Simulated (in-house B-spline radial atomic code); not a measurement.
**Cf⁶⁺: [Rn] (5f5/2)6**

Method: Dirac-Hartree-Fock, average of the jj configuration, Fermi nucleus of rms radius 5.84348 fm. Calculated with a radial B-spline atomic code at the basis-set limit.

Effective charges: Z_r = [3n² - l(l+1)]/(2<r>) from the radius, Z_e = n√(-2ε) from the energy, and Slater's rules. Values are occupation-weighted means over j. An effective charge above Z reflects the relativistic contraction of the inner shells.

```json
{"shell": "1s", "electrons": "2", "ε (eV)": "-136060", "<r> (bohr)": "0.0124", "Z_r": "120.96", "Z_e": "100.00", "Slater": "97.70"}
{"shell": "2s", "electrons": "2", "ε (eV)": "-26313", "<r> (bohr)": "0.05115", "Z_r": "117.31", "Z_e": "87.95", "Slater": "93.85"}
{"shell": "2p", "electrons": "6", "ε (eV)": "-21895", "<r> (bohr)": "0.04843", "Z_r": "103.24", "Z_e": "80.23", "Slater": "93.85"}
{"shell": "3s", "electrons": "2", "ε (eV)": "-6931.4", "<r> (bohr)": "0.1335", "Z_r": "101.13", "Z_e": "67.71", "Slater": "86.75"}
{"shell": "3p", "electrons": "6", "ε (eV)": "-5687.8", "<r> (bohr)": "0.1382", "Z_r": "90.48", "Z_e": "61.34", "Slater": "86.75"}
{"shell": "3d", "electrons": "10", "ε (eV)": "-4487.4", "<r> (bohr)": "0.1279", "Z_r": "82.07", "Z_e": "54.48", "Slater": "76.85"}
{"shell": "4s", "electrons": "2", "ε (eV)": "-1942.5", "<r> (bohr)": "0.2885", "Z_r": "83.19", "Z_e": "47.79", "Slater": "70.25"}
{"shell": "4p", "electrons": "6", "ε (eV)": "-1525.2", "<r> (bohr)": "0.3104", "Z_r": "74.09", "Z_e": "42.35", "Slater": "70.25"}
{"shell": "4d", "electrons": "10", "ε (eV)": "-1073.6", "<r> (bohr)": "0.3237", "Z_r": "64.87", "Z_e": "35.53", "Slater": "58.85"}
{"shell": "4f", "electrons": "14", "ε (eV)": "-641.61", "<r> (bohr)": "0.3154", "Z_r": "57.08", "Z_e": "27.47", "Slater": "47.45"}
{"shell": "5s", "electrons": "2", "ε (eV)": "-525.86", "<r> (bohr)": "0.5924", "Z_r": "63.31", "Z_e": "31.08", "Slater": "40.35"}
{"shell": "5p", "electrons": "6", "ε (eV)": "-387.94", "<r> (bohr)": "0.6615", "Z_r": "55.18", "Z_e": "26.70", "Slater": "40.35"}
{"shell": "5d", "electrons": "10", "ε (eV)": "-229.92", "<r> (bohr)": "0.7676", "Z_r": "44.95", "Z_e": "20.55", "Slater": "26.85"}
{"shell": "6s", "electrons": "2", "ε (eV)": "-145.2", "<r> (bohr)": "1.253", "Z_r": "43.10", "Z_e": "19.60", "Slater": "15.15"}
{"shell": "6p", "electrons": "6", "ε (eV)": "-104.56", "<r> (bohr)": "1.466", "Z_r": "36.15", "Z_e": "16.63", "Slater": "15.15"}
{"shell": "5f", "electrons": "6", "ε (eV)": "-95.526", "<r> (bohr)": "0.9974", "Z_r": "31.58", "Z_e": "13.25", "Slater": "18.25"}
```

The least bound orbital is 5f5/2 at -95.53 eV, while the most diffuse is 6p3/2 (<r> = 1.528 bohr against 0.9974 bohr): energy order and size order differ.

For the 1s electron the small component carries 14.8 % of the norm, the zero-frequency Breit interaction raises the level by 639.4 eV, self-energy by 455.3 eV, and vacuum polarisation lowers it by 125.2 eV.

The density falls to 0.001 bohr⁻³ at 3.005 bohr; Σ<r²> = 39.322 bohr² gives, by the non-relativistic formula and without the paramagnetism of open shells, a Langevin diamagnetic susceptibility of -31.14×10⁻⁶ cm³/mol.

Time and hardware: the run behind this took 4 s of wall time on one thread (processor not recorded).
